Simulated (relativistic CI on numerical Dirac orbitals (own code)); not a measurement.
## Energy levels of Cm⁴⁸⁺

Computed by Dirac-Coulomb-Breit CI, KLI orbitals optimised for each configuration, model QED (radiative potential, 1s self-energy scaled to tabulated hydrogen-like ionisation energies), unscaled Slater integrals (own radial code, finite nucleus).

Configurations in the expansion (outside the closed core [Ar] 3d10): 4s²4p⁶4d¹⁰4f², 4s²4p⁶4d⁹4f³, 4s²4p⁵4d¹⁰4f³, 4s²4p⁶4d¹⁰4f5s, 4s²4p⁶4d¹⁰4f5p, 4s4p⁶4d¹⁰4f³, 4s²4p⁶4d¹⁰5s², 4s²4p⁶4d⁹4f²5s, 4s²4p⁶4d¹⁰4f5d, 4s²4p⁶4d¹⁰5s5p, 4s²4p⁶4d¹⁰5p², 4s²4p⁶4d⁹4f5s², 4s²4p⁶4d¹⁰5s5d, 4s²4p⁶4d¹⁰4f5f, 4s²4p⁶4d⁹4f²5p, 4p⁶4d¹⁰4f⁴. Levels of other configurations are missing.

```tsv
No.	Configuration	Term	J	E (cm⁻¹)	%	Next component (%)	Landé g	Lifetime (s)
41	4s²4p⁶4d⁹4f³	³H°	4	2690681	29	21 ¹G°	1.026	2.15e-10
42	4s²4p⁶4d⁹4f³	⁵G°	5	2690960	30	24 ³H°	1.133	7.59e-10
43	4s²4p⁶4d⁹4f³	³M°	9	2693434	30	28 ⁵L°	1.064	
44	4s²4p⁶4d⁹4f³	³H°	6	2694680	33	19 ⁵G°	1.086	8.52e-10
45	4s²4p⁶4d⁹4f³	³F°	2	2697648	26	17 ⁵S°	1.225	3.33e-10
46	4s²4p⁶4d⁹4f³	⁵D°	4	2702826	28	21 ³F°	1.223	4.05e-10
47	4s²4p⁶4d⁹4f³	³I°	5	2703408	24	23 ³H°	1.053	5.18e-10
48	4s²4p⁶4d⁹4f³	³I°	7	2707342	26	23 ³L°	1.058	4.41e-10
49	4s²4p⁶4d⁹4f³	³M°	10	2707498	43	24 ³N°	1.066	3.50e-02
50	4s²4p⁶4d⁹4f³	³K°	6	2709941	27	22 ³I°	1.035	3.95e-09
51	4s²4p⁶4d⁹4f³	³I°	7	2710964	41	22 ⁵H°	1.107	5.76e-10
52	4s²4p⁶4d⁹4f³	⁵D°	1	2712323	36	32 ³D°	1.011	8.77e-11
53	4s²4p⁶4d⁹4f³	³F°	2	2713414	37	22 ⁵G°	0.793	9.00e-10
54	4s²4p⁶4d⁹4f³	³H°	6	2720615	22	21 ¹I°	1.067	1.03e-09
55	4s²4p⁶4d⁹4f³	³L°	8	2721898	32	31 ³K°	1.085	1.24e-04
56	4s²4p⁶4d⁹4f³	³P°	0	2722369	48	31 ⁵D°		7.90e-09
57	4s²4p⁶4d⁹4f³	³H°	4	2725789	30	23 ³F°	1.047	2.61e-10
58	4s²4p⁶4d⁹4f³	³G°	3	2729769	24	20 ³D°	1.076	1.96e-10
59	4s²4p⁶4d⁹4f³	³D°	2	2735670	30	20 ⁵D°	1.196	3.34e-09
60	4s²4p⁶4d⁹4f³	⁵H°	6	2737564	28	22 ³I°	1.075	1.81e-08
61	4s²4p⁶4d⁹4f³	³H°	5	2748054	25	22 ¹H°	1.020	2.10e-10
62	4s²4p⁶4d⁹4f³	³F°	2	2749770	40	19 ⁵G°	0.831	1.05e-10
63	4s²4p⁶4d⁹4f³	³K°	8	2752323	26	26 ¹L°	1.056	1.89e-04
64	4s²4p⁶4d⁹4f³	³D°	1	2758996	51	21 ⁵D°	1.014	9.48e-11
65	4s²4p⁶4d⁹4f³	³S°	1	2762459	29	19 ³P°	1.564	6.60e-11
66	4s²4p⁶4d⁹4f³	³G°	3	2763497	39	14 ¹F°	0.992	1.71e-10
67	4s²4p⁶4d⁹4f³	³H°	4	2765483	23	18 ⁵G°	1.046	2.00e-10
68	4s²4p⁶4d⁹4f³	⁵I°	6	2767137	37	28 ³I°	1.063	8.68e-09
69	4s²4p⁶4d⁹4f³	⁵D°	0	2771324	57	26 ³P°		3.15e-09
70	4s²4p⁶4d⁹4f³	³G°	4	2775316	19	18 ³H°	1.094	2.07e-10
```

Energies count from the lowest computed level; ° marks odd parity; lifetimes are radiative, by E1, M1, E2, M2 decay to levels of this space only.

The mean weight of the leading LS term, summed over parents, in these 30 levels is 32 %, and that of the leading jj configuration (from the same eigenvectors) 91 %, so jj coupling describes them better and the LS labels are nominal.

At this charge energies of transitions that change n are usually good to better than 1 %, and those within a shell (Δn = 0) to a few per cent.

LS names give the leading component of a level, which can be under half, so a name can repeat, a term be missing and a line seem to break the LS rules.

Time and hardware: the run behind this took 1.6 s on one thread (processor not recorded).
